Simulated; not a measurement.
Pulling on the Al1–H2 bond in AlH6N (SMILES N.[AlH3]) (multiplicity 1 held, fragments rigid). Energies count from the point at 1.597 Å.
Geometry at that point (charge 0, multiplicity 1):
```xyz
8

Al    -0.6463    -0.1085     0.4767
H      0.0671    -0.8154     1.7178
H     -1.0928     1.4142     0.6527
H     -1.5252    -1.0271    -0.4891
N      1.0080     0.1692    -0.7435
H      0.7469     0.6228    -1.6143
H      1.4448    -0.7187    -0.9734
H      1.7049     0.7502    -0.2863
```

R- and RO- levels are restricted; in cc, def2 and unpolarised 6-31G sets they are followed outwards from rest. U- levels take the lowest unrestricted solution at each point, which mixes spins at long bonds. Active spaces are followed from a long bond inwards. Curves can end on different states.

Cores are frozen in the correlated methods.

Run with an electronic-structure code (Gaussian basis) for Hartree–Fock, density functionals and correlated methods. Values without a source in brackets are computed.

Energies in kcal/mol.

| R (Å) | R-CCSD/cc-pV(D+d)Z | U-CCSD/cc-pV(D+d)Z | CASSCF(2,2)/cc-pV(D+d)Z | SC-NEVPT2 on CASSCF(2,2)/cc-pV(D+d)Z | FIC-MRCISD on CASSCF(2,2)/cc-pV(D+d)Z | FIC-MRCISD+Q on CASSCF(2,2)/cc-pV(D+d)Z |
|---|---|---|---|---|---|---|
| 1.277 | 23.7 | 23.7 | 25.6 | 24.3 | 23.9 | 23.7 |
| 1.437 | 4.7 | 4.7 | 5.8 | 5.1 | 4.8 | 4.7 |
| 1.597 | 0.0 | 0.0 | 0.0 | 0.0 | 0.0 | 0.0 |
| 1.756 | 3.0 | 3.0 | 1.8 | 2.4 | 2.8 | 3.0 |
| 1.916 | 10.0 | 10.0 | 7.5 | 8.8 | 9.5 | 9.9 |
| 2.155 | 23.5 | 23.5 | 19.3 | 21.5 | 22.6 | 23.2 |
| 2.395 | 37.6 | 37.6 | 31.7 | 34.7 | 36.2 | 37.0 |
| 2.794 | 58.1 | 58.4 | 50.1 | 53.9 | 55.9 | 56.9 |
| 3.193 | 73.4 | 73.7 | 63.7 | 67.9 | 70.2 | 71.2 |
| 3.672 | 85.0 | 83.7 | 73.4 | 77.8 | 80.2 | 81.3 |
| 4.311 | 91.9 | 87.3 | 78.4 | 82.9 | 85.4 | 86.5 |
| 5.109 | 94.4 | 87.9 | 79.8 | 84.4 | 86.9 | 87.9 |

Doubts at one or more of the structures used: a restricted determinant that unrestricted orbitals would lower (R-CCSD/cc-pV(D+d)Z); other coupled-cluster roots lie near (R-CCSD/cc-pV(D+d)Z); T1 above 0.05 (R-CCSD/cc-pV(D+d)Z, U-CCSD/cc-pV(D+d)Z); a spin-contaminated determinant (U-CCSD/cc-pV(D+d)Z).

The program is a quantum-chemistry and plane-wave code.
